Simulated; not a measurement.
A nudged elastic band was laid between two geometries of BCl2F + H2 (6 atoms, charge 0, multiplicity 1).

The calculation used an electronic-structure code, RKS r2SCANh-D4/def2-SVP.

```json
{
  "movable images": "5",
  "climbing image": "yes",
  "spring": "5.0 eV/Å²",
  "optimiser": "quadratic models (default)",
  "start path": "through a guess of the saddle point",
  "force threshold": "0.05 eV/Å",
  "iteration limit": "60",
  "end points": "relaxed"
}
```

First end point:

```xyz
6
Properties=species:S:1:pos:R:3
B 0.023 0.494 0.117
Cl -0.034 0.968 1.796
Cl 1.509 0.547 -0.795
F -1.078 0.102 -0.476
H 0.353 -2.479 0.550
H 0.288 -2.238 1.264
```

Last end point:

```xyz
6
Properties=species:S:1:pos:R:3
B 0.122 -0.374 -0.597
Cl 0.086 -0.095 2.484
Cl 1.510 0.631 -0.954
F -1.079 0.145 -0.698
H 0.258 -1.540 -0.350
H 0.164 -1.374 2.571
```

Task: Which bonds break or form, and what moves?

Result: Bonds broken: B1–Cl2, H5–H6. Bonds formed: B1–H5, Cl2–H6. BCl2F + H2 becomes BClFH + ClH.

Task: Give the energies along the band, and the barrier.

Result: The run converged. The highest image is number 3 of 0 to 6, 1.49 eV above the first end and 0.86 eV above the last; the last end lies 0.63 eV above the first. A vibrational analysis at the climbing image gives one clearly imaginary mode, 839i cm⁻¹: a first-order saddle point. The orbitals stay closed-shell, which can raise the energy where a bond breaks towards radicals; this wasn't checked here.

| image | path coordinate (Å) | energy (eV) | B1–Cl2 (Å) | H5–H6 (Å) | B1–H5 (Å) |
| --- | --- | --- | --- | --- | --- |
| 0 | 0.00 | 0.00 | 1.75 | 0.76 | 3.02 |
| 1 | 0.67 | 0.07 | 1.75 | 0.76 | 2.45 |
| 2 | 1.34 | 0.55 | 1.81 | 0.78 | 1.81 |
| 3 | 2.01 | 1.49 | 2.12 | 1.07 | 1.31 |
| 4 | 2.62 | 0.87 | 2.67 | 1.60 | 1.21 |
| 5 | 3.24 | 0.67 | 3.02 | 2.21 | 1.20 |
| 6 | 3.86 | 0.63 | 3.09 | 2.93 | 1.20 |

Task: What is the geometry of the highest image?

Result: 
```xyz
6
Properties=species:S:1:pos:R:3
B 0.107 -0.315 0.024
Cl 0.078 0.168 2.085
Cl 1.576 0.294 -0.738
F -1.090 -0.030 -0.463
H 0.225 -1.592 0.294
H 0.163 -1.132 1.254
```

Task: What are the harmonic wavenumbers there?

Result: 839i, 196, 282, 397, 697, 764, 851, 1084, 1306, 1389, 1663, 2203 cm⁻¹.

Run time: 3.3 min on 2 threads of Intel(R) Xeon(R) Platinum 8259CL CPU @ 2.50GHz (Skylake/Cascade Lake), on a shared host, peak memory 0.18 GiB.
